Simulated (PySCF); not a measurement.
# TDDFT excited states: [C8H9]+

Species: C₈H₉ (charge +1).
SMILES: `c1cc([CH+]C)ccc1`

Computed, not measured: PySCF, TDDFT CAM-B3LYP/def2-SVPD, vertical, gas phase, core orbitals frozen in the response. Geometry: GFN2-xTB, one conformer, isolated ion. Torsions of this conformer, `[CH3:1][CH+:2][c:3]1[cH:4][cH:5][cH:6][cH:7][cH:8]1`: C1–C2–C3–C4 0°.

| state | E (eV) | λ (nm) | ν̃ (cm⁻¹) | f | symmetry | main configurations (H = HOMO, L = LUMO) |
| --- | --- | --- | --- | --- | --- | --- |
| S1 | 3.45 | 359.4 | 27820 | 0.031 | A′ | H→L (99%) |
| S2 | 4.60 | 269.3 | 37130 | 0.510 | A′ | H-1→L (96%) |
| S3 | 5.05 | 245.6 | 40720 | 0.0001 | – | H-2→L (96%) |
| S4 | 5.61 | 221.1 | 45230 | 0.0000 | – | H-3→L (94%) |
| S5 | 6.16 | 201.4 | 49650 | 0.0024 | A″ | H-5→L (80%), H-4→L (9%) |
| S6 | 6.67 | 185.9 | 53780 | 0.211 | A′ | H-4→L (55%), H→L+1 (36%) |
| S7 | 6.80 | 182.4 | 54820 | 0.0024 | A′ | H-1→L+1 (57%), H→L+2 (39%) |
| S8 | 6.91 | 179.5 | 55700 | 0.0031 | A″ | H-6→L (90%) |

Triplets, Tamm–Dancoff:

```json
{"state": "T1", "E (eV)": "2.43", "λ (nm)": "510.8", "main configurations (H = HOMO, L = LUMO)": "H→L (97%)"}
{"state": "T2", "E (eV)": "2.62", "λ (nm)": "473.3", "main configurations (H = HOMO, L = LUMO)": "H-1→L (97%)"}
{"state": "T3", "E (eV)": "4.60", "λ (nm)": "269.6", "main configurations (H = HOMO, L = LUMO)": "H→L+1 (84%), H-4→L (10%)"}
```

The lowest singlet lies at 3.45 eV (359 nm, ultraviolet) and is of moderate strength; its leading configuration is HOMO→LUMO (99%). The strongest level in the table is S2 at 4.60 eV (269 nm, f = 0.510). Löwdin shares by element: HOMO carbon 82% or more (atoms not listed hold the other 18%); LUMO carbon 68% or more (atoms not listed hold the other 32%). The listed states span 3.46 eV, and the widest gap between neighbours is 1.15 eV (S1 to S2). Orbital energies (eV): HOMO-3 -16.60, HOMO-2 -16.04, HOMO-1 -14.24, HOMO -13.70, LUMO -7.33, LUMO+1 -3.96, LUMO+2 -3.16. The oscillator strengths of these states sum to 0.761; summed over the whole spectrum of an exact calculation they would give the number of electrons, 56 (Thomas–Reiche–Kuhn). No computed singlet lies in the visible range (380 to 750 nm); the lowest, at 359 nm, stands 0.19 eV above its violet end (3.26 eV); a Tamm–Dancoff triplet lies at 511 nm, without intensity as long as spin–orbit coupling is left out. Symmetry labels in Cs follow from the direction of the transition dipole and are given only for states with f of 0.002 or more. Singlets were solved by full linear response, triplets in the Tamm–Dancoff approximation.

Cost: the TDDFT CAM-B3LYP/def2-SVPD run behind this (17 atoms in its input) took 45 s of wall time on one thread (processor not recorded).
